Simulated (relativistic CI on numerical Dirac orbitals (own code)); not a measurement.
**Forbidden lines of Lr¹⁹⁺**

Method of calculation: Dirac-Coulomb-Breit CI, orbitals from a KLI potential per configuration, model QED (radiative potential, 1s self-energy scaled to tabulated hydrogen-like ionisation energies), unscaled Slater integrals (own radial code, finite nucleus).

Configurations in the expansion (outside the closed core [Xe] 4f14 5d10): 5f4 6s2, 5f6, 5f5 6s, 5f3 6s2 6p, 5f4 6s 6p, 5f5 6p, 5f3 6s 6p2, 5f3 6s2 5g, 5f2 6s2 6p 6d, 5f3 6s2 6d, 5f2 6s2 6p 7s, 5f3 6s2 7s, 5f3 6s2 8s, 5f2 6s2 6f 7s, 5f2 6s2 6p2, 5f 6s2 6p3, 5f2 6s 6p3, 5f 6s2 5g 6p2, 5f 6s2 6p2 6d, 5f 6s2 6p2 7s, 5f2 6s2 7s2, 5f 6s2 6p 7s2, 5f2 6s 6p 7s2, 5f 6s2 5g 7s2, 5f 6s2 6d 7s2. Double excitations out of closed p, d and f shells are left out; levels of such configurations are missing from the list, as are those of other unlisted configurations, and high levels can miss mixing partners.

```csv
λ vac (nm),Lower,Upper,Type,A (s⁻¹),E lower (eV),E upper (eV)
192.85,5f4 6s2 5I_5 [3],5f4 6s2 3I_5 [26],M1,9.27e+01,2.5171,8.9461
214.22,5f4 6s2 5I_5 [3],5f4 6s2 5G_4 [19],M1,2.51e+02,2.5171,8.3047
226.24,5f4 6s2 3G_4 [5],5f4 6s2 3F_4 [32],M1,1.47e+02,4.1771,9.6574
259.98,5f4 6s2 3G_4 [5],5f4 6s2 3I_5 [26],M1,3.84e+02,4.1771,8.9461
260.51,5f4 6s2 3K_7 [7],5f4 6s2 3L_8 [31],M1,1.74e+02,4.8770,9.6362
260.61,5f4 6s2 5F_3 [8],5f4 6s2 3F_4 [32],M1,2.22e+02,4.8999,9.6574
292.44,5f4 6s2 5I_5 [3],5f4 6s2 3K_6 [15],M1,8.13e+02,2.5171,6.7567
296.82,5f4 6s2 5I_4 [1],5f4 6s2 3G_4 [5],M1,4.32e+02,0.0000,4.1771
298.85,5f4 6s2 5F_1 [6],5f4 6s2 5F_2 [21],M1,4.68e+02,4.2765,8.4252
300.37,5f4 6s2 3G_4 [5],5f4 6s2 5G_4 [19],M1,5.22e+02,4.1771,8.3047
336.61,5f4 6s2 5F_3 [8],5f4 6s2 3G_3 [23],M1,2.56e+02,4.8999,8.5832
358.56,5f4 6s2 5G_2 [9],5f4 6s2 3G_3 [23],M1,5.26e+02,5.1253,8.5832
373.04,5f4 6s2 5I_6 [4],5f4 6s2 5I_7 [17],M1,3.79e+02,4.0691,7.3928
394.16,5f4 6s2 3F_2 [2],5f4 6s2 5G_3 [10],M1,3.33e+02,2.1747,5.3203
407.55,5f4 6s2 3K_7 [7],5f4 6s2 5I_8 [18],M1,1.35e+02,4.8770,7.9192
415.43,5f4 6s2 5G_3 [10],5f4 6s2 5G_4 [19],M1,1.97e+02,5.3203,8.3047
488.43,5f4 6s2 3K_8 [11],5f4 6s2 5I_8 [18],M1,2.28e+02,5.3807,7.9192
492.57,5f4 6s2 5I_4 [1],5f4 6s2 5I_5 [3],M1,3.89e+02,0.0000,2.5171
492.82,5f4 6s2 3K_7 [7],5f4 6s2 5I_7 [17],M1,1.53e+02,4.8770,7.3928
798.83,5f4 6s2 5I_5 [3],5f4 6s2 5I_6 [4],M1,9.23e+01,2.5171,4.0691
```

Terms are leading LS components. Brackets give the number of a level in order of energy, since labels repeat. The list gives strong lines, with weight on those to low levels, among the lowest 400 of 8390 levels, so that lines to higher ones, which can be the strongest, are missing. Levels whose partners in the same complex of configurations lie outside the list can be far off, and so can their lines. Rates are taken at the computed energies, electric ones in the length gauge.

At this charge transitions that keep the count of f electrons are usually good to a few per cent. Terms inside the open d or f shell come out 10 to 20 % too wide with unscaled integrals. Levels that differ in their count of f electrons can be misplaced by several ten thousand cm⁻¹, since the correlation energy of f electrons is missing or only estimated; rates across such gaps can be off by orders of magnitude.

LS names give the leading component of a level, which can be under half, so a name can repeat, a term be missing and a line seem to break the LS rules.

Time and hardware: the run behind this took 7.4 s on one thread of Intel Xeon 6975P-C (Granite Rapids). The host was shared, so the time is rough.
